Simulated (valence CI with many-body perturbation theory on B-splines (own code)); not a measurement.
**Energy levels of Lr63+**

Computed by relativistic CI+MBPT: four valence electrons over a frozen Dirac-Fock core [Kr], radial functions for each j: 7 s, 7 p, 8 d, 6 f, 4 g, 1 h, with the one-electron correlation potential Σ1 (screened to all orders), the two-electron term Σ2, the three-electron term Σ3, Breit, model QED; selected single and double excitations, second order for the rest, scaled by the run's own slope (own B-spline code, finite nucleus).

The last digits are not significant, and no measured levels were compared; by estimate large intervals hold to a few tenths of a per cent, small ones and those within an open d or f shell to about a per cent. The list stops below the first excitations out of the core. Only levels of the ground parity were solved; by the run's estimate the other parity begins above the list, which can be wrong where configurations are misplaced.

Levels 1 to 15 of 15, with energies above the lowest level, (4d3/2^4) J=0. "Leading %" is the weight of the configuration and term that name the level; weights of strongly mixed levels are sums over their largest components and can fall short, so below about 35 % the name and the second component can differ from the true leading terms, or belong to a minority configuration. In the jj column 3d3/2^4 stands for four electrons in 3d with j = 3/2. Lifetimes count E1, E2, E3, M1 and M2 decay at the calculated energies, and are blank where another channel may lead or the interval is too uncertain; long ones can be off by a factor of two.

| No. | Configuration | Term | J | E (cm⁻¹) | Leading % | Lifetime | g | Second component | Leading jj |
| --- | --- | --- | --- | --- | --- | --- | --- | --- | --- |
| 1 | 4d⁴ | ³P | 0 | 0 | 62 |  |  | 22 % 4d⁴ ⁵D | 4d3/2^4 (100 %) |
| 2 | 4d⁴ | ⁵D | 1 | 791400 | 52 | 88.9 ns | 1.491 | 48 % 4d⁴ ³P | 4d3/2^3 4d5/2 (100 %) |
| 3 | 4d⁴ | ¹G | 4 | 854790 | 27 |  | 1.047 | 27 % 4d⁴ ³F | 4d3/2^3 4d5/2 (100 %) |
| 4 | 4d⁴ | ⁵D | 2 | 874100 | 22 | 38.0 μs | 1.165 | 22 % 4d⁴ ¹D | 4d3/2^3 4d5/2 (99 %) |
| 5 | 4d⁴ | ³F | 3 | 888150 | 32 |  | 1.085 | 20 % 4d⁴ ³G | 4d3/2^3 4d5/2 (99 %) |
| 6 | 4d⁴ | ⁵D | 2 | 1623500 | 62 | 55.0 ns | 1.352 | 15 % 4d⁴ ³P | 4d3/2^2 4d5/2^2 (99 %) |
| 7 | 4d⁴ | ⁵D | 0 | 1627600 | 68 | 42.9 ns |  | 25 % 4d⁴ ¹S | 4d3/2^2 4d5/2^2 (100 %) |
| 8 | 4d⁴ | ³H | 4 | 1645500 | 41 | 88.7 ns | 1.128 | 30 % 4d⁴ ⁵D | 4d3/2^2 4d5/2^2 (100 %) |
| 9 | 4d⁴ | ⁵D | 3 | 1653100 | 47 | 89.1 ns | 1.195 | 25 % 4d⁴ ³G | 4d3/2^2 4d5/2^2 (99 %) |
| 10 | 4d⁴ | ³H | 5 | 1672700 | 65 | 188 ns | 1.081 | 35 % 4d⁴ ³G | 4d3/2^2 4d5/2^2 (100 %) |
| 11 | 4d⁴ | ¹I | 6 | 1690600 | 57 |  | 1.061 | 43 % 4d⁴ ³H | 4d3/2^2 4d5/2^2 (100 %) |
| 12 | 4d⁴ | ³D | 1 | 1699900 | 47 | 103 ns | 1.016 | 37 % 4d⁴ ³P | 4d3/2^2 4d5/2^2 (99 %) |
| 13 | 4d⁴ | ³F | 3 | 1710000 | 45 | 148 ns | 1.033 | 25 % 4d⁴ ³G | 4d3/2^2 4d5/2^2 (100 %) |
| 14 | 4d⁴ | ³G | 4 | 1719100 | 49 | 475 ns | 1.031 | 42 % 4d⁴ ¹G | 4d3/2^2 4d5/2^2 (100 %) |
| 15 | 4d⁴ | ³F | 2 | 1726600 | 35 | 302 ns | 1.061 | 29 % 4d⁴ ³P | 4d3/2^2 4d5/2^2 (99 %) |

The ionisation energy to 4d³ ²D3/2 of the next ion comes out as 4362.2 eV (NIST: 4360 ± 19 eV (theoretical)). All 15 levels together are meant to be complete up to 1780800 cm⁻¹.

Timing: the calculation behind this took 73 s (wall time) on one thread of Arm Neoverse N1. The host was shared with other jobs, which can slow a run.
